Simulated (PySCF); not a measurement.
An unknown is described by computed data only.

Formula: C9H5N.

- 1H NMR: chemical shifts (computed TMS as zero) by class: 7.94 (2 H), 7.93 (2 H), 3.14 (1 H) ppm [GIAO PBE0/pcSseg-1]
- Dipole: 4.33 D [PBE0/def2-SVPD]
- Rotational structure: rotational constants A, B, C: 5.697, 0.722, 0.641 GHz [GFN2-xTB]
- Polarisability: 113.5 au [PBE0/def2-SVPD]
- Triplet: lowest triplet excitation (Tamm–Dancoff): 3.20 eV [TDA PBE0/def2-SVPD]
- NMR, other nuclei: isotropic shieldings of nuclei other than C and H, by class: -53 (1 N) ppm [GIAO PBE0/pcSseg-1]
- 13C NMR: chemical shifts (computed TMS as zero) by class: 139.8 (2 C), 139.7 (2 C), 131.0 (1 C), 124.2 (1 C), 117.1 (1 C), 93.1 (1 C), 87.9 (1 C) ppm [GIAO PBE0/pcSseg-1]

The electronic properties come from PySCF, for the isolated species, density fitting. Levels stand in brackets. Isolated species at its GFN2-xTB geometry, gas phase. Each NMR value is the plain mean over a class of atoms that symmetry, rotation or inversion makes alike.

**Question.** Give a SMILES that accounts for the data.

**Answer.** Numbering: `[CH:1]#[C:2][c:3]1[cH:4][cH:5][c:6]([C:7]#[N:8])[cH:9][cH:10]1`. Its formula, C9H5N, gives 8 degrees of unsaturation: 1 ring and 7 π bonds in the structure found (Kekulé form). 9 carbons fall into 7 classes; from least to most shielded: aromatic CH carbon [C4/C10] (139.8 ppm, 2 C), aromatic CH carbon [C5/C9] (139.7 ppm, 2 C), substituted aromatic carbon [C3] (131.0 ppm), nitrile carbon [C7] (124.2 ppm), substituted aromatic carbon [C6] (117.1 ppm), terminal alkyne carbon [C1] (93.1 ppm), alkyne carbon [C2] (87.9 ppm). Hydrogen classes from least to most shielded: 2 H on 2 aromatic CH carbons, C4/C10 (7.94 ppm), 2 H on 2 aromatic CH carbons, C5/C9 (7.93 ppm), 1 H on a terminal alkyne carbon, C1 (3.14 ppm). The other shieldings belong to: -53 ppm, nitrile nitrogen [N8]. The optimised geometry has point group C2v and is an asymmetric top. Structure: `C#Cc1ccc(C#N)cc1` (4-ethynylbenzonitrile). Computed isomers that give other values at the same levels: `C#Cc1ccnc(C#C)c1` (13C chemical shifts (computed TMS as zero) by class: 155.6 (1 C), 147.7 (1 C), 138.6 (1 C), 135.1 (1 C), 131.2 (1 C), 93.0 (1 C), 88.0 (1 C), 87.5 (1 C), 86.8 (1 C) ppm); `C#Cc1ccccc1C#N` (static isotropic polarisability: 108.1 au); `C#Cc1cccc(C#N)c1` (static isotropic polarisability: 110.0 au). The assignments are read from this structure; whether some other isomer fits the data as well wasn't checked.

Wall time of the runs with 15 atoms in the input: PBE0/pcSseg-1 NMR shielding (2 runs), 68 to 75 s each; TDDFT PBE0/def2-SVPD (3 runs), 57 s to 2.1 min each. They ran on one thread of various Arm Neoverse and Intel Xeon processors (where recorded). The times give a sense of scale, and aren't a controlled comparison. Some hosts were shared with other jobs.
